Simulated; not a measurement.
Consider the ligand exchange at a B–N bond: `[CH3][AlH][BH]N` + H₂S → `[CH3][AlH][BH]S` + NH₃.

Program: an electronic-structure code. Geometries: PBE0-D4/def2-TZVP. ΔE: electronic, gas phase. CBS: MP2 limit from def2 TZ/QZ plus the TZ coupled-cluster correction, frozen cores. This one scheme is used for every species. Functionals use def2-TZVPP. One conformer a species, not always the lowest.

| species | PBE0 energy (Eh) |
| --- | --- |
| `[CH3][AlH][BH]N` | -364.15181 |
| H₂S | -399.26243 |
| `[CH3][AlH][BH]S` | -706.88705 |
| NH₃ | -56.51575 |

Work out ΔE.

ΔE = (-706.88705) + (-56.51575) − (-364.15181) − (-399.26243) = 0.01144 Eh = +30.0 kJ/mol. CCSD(T)/CBS gives +30.4 kJ/mol.

Largest T1 diagnostic among the species: 0.014.

Leaving LDA and LC-ωPBE aside and taking each functional with its dispersion term where it has one, the values, not all of them listed here, spread over 15.2 kJ/mol, from revPBE-D4 to CAM-B3LYP-D4. LDA lies +8.0 kJ/mol from PBE without D4. At CCSD(T), def2-SVP lies +13.4 kJ/mol from the extrapolated value and def2-TZVPP +2.6 kJ/mol. In def2-TZVPP, CCSD(T) changes the Hartree–Fock value by −5.5 kJ/mol (the triples alone add −2.1 kJ/mol) and MP2 changes it by −8.0 kJ/mol.

Wall times of runs on species here (3 to 11 atoms): revPBE-D4/def2-TZVPP single point (4 runs), 0.15 to 4.3 s each; PBE0-D4/def2-TZVP vibrational analysis (4 runs), 2.9 s to 4.4 min each. They ran on 2 threads of various AMD EPYC and Arm Neoverse processors (where recorded). Some hosts were shared, so the times are rough. The program was a development build.
